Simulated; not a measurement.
Reactions of C3H11BSi, SMILES `BC[SiH2]CC`.

Calculated with an electronic-structure code (gas phase, PBE0-D4/def2-TZVP geometries, no zero-point term in ΔE). CCSD(T)/CBS is the MP2 limit (def2-TZVPP, def2-QZVPP) plus CCSD(T) − MP2 in def2-TZVPP, frozen cores. This one scheme is used for every species. DFT in def2-TZVPP. B3LYP here is the variant with VWN-RPA as its local correlation; programs differ in this. def2 core potentials past Kr. For Ge, I outer-core shells are correlated without core-valence functions, which leaves a few kJ/mol of doubt a bond. Scalar relativity is left out up to krypton. Each species was taken in one conformer, which may not be the lowest.

| reaction | CCSD/CBS(def2) (kJ/mol) | r2SCAN-D4 (kJ/mol) | B3LYP-D4 (kJ/mol) | CCSD(T)/CBS(def2) (kJ/mol) |
| --- | --- | --- | --- | --- |
| `BC[SiH2]CC` → `CBC[SiH2]C` | -61 | -67 | -62 | -61 |
| `BC[SiH2]CC` + `[OH][Ge][OH]` → `BC[SiH2]O` + `C[CH2][Ge][OH]` | 14 | 22 | 22 | 16 |
| `BC[SiH2]CC` + `C=C=N` → `BC[SiH2]N=C=C` + ethane | -75 | -74 | -78 | -73 |
| `BC[SiH2]CC` + H₂O → `CC[SiH2]O` + `BC` | -74 | -74 | -77 | -70 |
| `BC[SiH2]CC` → `CCB(C)[SiH3]` | 25 | 20 | 21 | 25 |
| `BC[SiH2]CC` + `C=CCS` → `C=CCSCC` + `BC[SiH3]` | 27 | 26 | 25 | 25 |
| `BC[SiH2]CC` + `COC=O` → `BC(=O)OC` + `CC[SiH2]C` | 20 | 17 | 16 | 20 |
| `BC[SiH2]CC` + HI → `CC[SiH2]I` + `BC` | -80 | -75 | -74 | -78 |
| `BC[SiH2]CC` + ethylmethylamine → `BN(C)CC` + `CC[SiH2]C` | -133 | -134 | -136 | -135 |
| `BC[SiH2]CC` + H₂S → `BC[SiH2]S` + ethane | -66 | -68 | -66 | -65 |

Largest T1 diagnostic: 0.018, for `BC(=O)OC`.

Wall-clock times of runs on species here (2 to 16 atoms): PBE0-D4/def2-TZVPP single point (24 runs), 0.2 to 10 s each on 2 to 4 threads, plus one NVIDIA H100 GPU for one of the runs; PBE0-D4/def2-TZVP vibrational analysis (19 runs), 0.8 s to 17 min each on 2 to 4 threads, plus one NVIDIA H100 GPU for one of the runs. They ran on various AMD EPYC, Arm Neoverse and Intel Xeon processors (where recorded). Some hosts and some GPUs were shared with other jobs. The program was a development build.
